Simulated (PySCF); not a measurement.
Labels have come off several samples. The candidates:

A. `OCCC1=C(C(Cl)Cl)[SiH2][SiH2]1`
B. `C[C@H]1C[P@@](=O)(N([SiH3])[SiH3])C1`
C. SMILES COC(=O)C#Cc1ccccc1

Spectrum 1. 1H NMR (400 MHz, computed): δ 6.25 (s, 1H), 4.81 (m, 2H), 4.75 (m, 2H), 4.13 (t, 2H), 3.18 (t, 2H), 0.78 (br s, 1H). 13C{1H} NMR (computed): δ 183.4 (C), 164.7 (C), 81.3 (CH), 64.9 (CH2), 37.9 (CH2).

Spectrum 2. 1H NMR (400 MHz, computed): δ 8.04 (d, 2H), 7.75 (m, 1H), 7.72 (m, 2H), 3.96 (s, 3H). 13C{1H} NMR (computed): δ 161.4 (C), 142.0 (CH), 136.7 (CH), 134.2 (CH), 124.8 (C), 93.1 (C), 91.2 (C), 53.7 (CH3).

Spectrum 3. 1H NMR (400 MHz, computed): δ 4.64 (m, 6H), 2.64 (m, 2H), 2.50 (m, 1H), 2.07 (m, 2H), 1.28 (d, 3H). 13C{1H} NMR (computed): δ 50.8 (CH2), 25.6 (CH3), 24.6 (CH).

[PySCF 2.14.0 with density-fitted response routines: geometry from GFN2-xTB; shielding tensors at PBE0/pcSseg-1 (GIAO); no solvent model; one computed conformer; fast rotation and ring inversion assumed for equivalent nuclei; relativity neglected]

References, each an isolated molecule treated in the same way: 1H, 13C against TMS. Splittings of carbon signals by F and P are missing where no couplings were computed. Where no couplings were computed, multiplicities follow the n + 1 count of equivalent neighbours, and m marks all less simple cases (inequivalent or close neighbours, rings, F or P nearby). Shifts are as computed. Against solution values, carbons near 30 ppm lie about +3 ppm off and those near 130 ppm about +5 ppm; carbons on Cl a further +6 ppm. Of 1211 compounds with measured shifts, 218 miss one by over three times the rms of a fit or turn the order of signals round; such compounds aren't used in these exercises. Carbons bonded to Cl come out too deshielded. OH and NH positions are gas-phase values without hydrogen bonding to other molecules.

**Question.** Which spectrum belongs to which compound?

**Answer.** 1–A, 2–C, 3–B.

- Spectrum 1 (A): 5 13C signals; δC 164.7 is a fully substituted alkene carbon; δC 81.3 is an allylic sp3 CH bonded to 2 Cl.
- Spectrum 2 (C): 8 13C signals; δC 161.4 is an ester carbonyl carbon; δC 136.7 is an aromatic CH.
- Spectrum 3 (B): 3 13C signals; δC 25.6 is a methyl carbon; δC 24.6 is an sp3 CH in a ring.

Run times: 3 timed runs behind this (PBE0/pcSseg-1 NMR shielding; inputs of 20 to 23 atoms) needed 50 s to 2 min of wall time each, on one thread of Arm Neoverse N1 or Arm Neoverse V1 (where recorded). Some hosts were shared, so the times are rough.
